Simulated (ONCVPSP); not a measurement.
## How hard is this Th (Z = 90) ONCV potential?

ONCVPSP 4.0.1 input, shortened (lines: element, Z, core and valence counts, functional; n l f; lmax; l rc ep ncon nbas qcut; lloc lpopt rc5 dvloc0; l nproj debl; icmod fcfact rcfact), PBE, scalar-relativistic:

```
  Th 90.00   13    5        4      upf
    1    0    2.00
    2    0    2.00
    2    1    6.00
    3    0    2.00
    3    1    6.00
    3    2   10.00
    4    0    2.00
    4    1    6.00
    4    2   10.00
    4    3   14.00
    5    0    2.00
    5    1    6.00
    5    2   10.00
    6    0    2.00
    6    1    6.00
    6    2    2.00
    7    0    1.00
    7    1    1.00
    3
    0    2.45    0.00    5    8    4.20
    1    3.10    0.00    4    9    5.30
    2    3.90    0.00    4    8    4.50
    3    3.45    0.04    5    9    3.60
    4    4    2.35    0.00
    0    2    1.10
    1    2    1.60
    2    2    0.60
    3    2    2.50
    3    5.00    1.75
```

In the f channel the program set the typed energies aside and used -0.187, 2.313 Ha.

Question: For each optimised wave give the share of its norm inside rc, the residual kinetic energy above qcut (Ha) and the cutoffs (Ha) for errors of 10, 1, 0.1 and 0.01 mHa per electron.

Answer:

```
         wave  norm inside rc  residual KE  10 mHa  1 mHa  0.1 mHa  0.01 mHa
           6s           0.956      1.2e-03     6.5    9.7     25.4      29.8
           7s           0.091      6.7e-04     5.6    8.5     17.1      30.9
           6p           0.959      3.8e-09     3.3    4.3      8.1      10.1
           7p           0.061      7.8e-09     2.4    3.7      7.4       9.9
           6d           0.793      1.5e-09     3.3    4.7      6.0       7.0
d projector 2           0.160      2.1e-09     3.2    4.7      5.8       6.8
f projector 1           0.971      3.7e-02    14.2   26.6     30.0      35.8
f projector 2           0.196      4.6e-01    30.6   35.6     39.2      47.3
```

The occupied waves need 9.7 Ha and 25 Ha for 1 and 0.1 mHa. The cutoffs count occupied waves only; projector 2 of the f channel, the hardest unoccupied one, needs 36 Ha at the loose tolerance.

Cost: the ONCVPSP run behind this needed 8.8 s of wall time on one thread (processor not recorded).
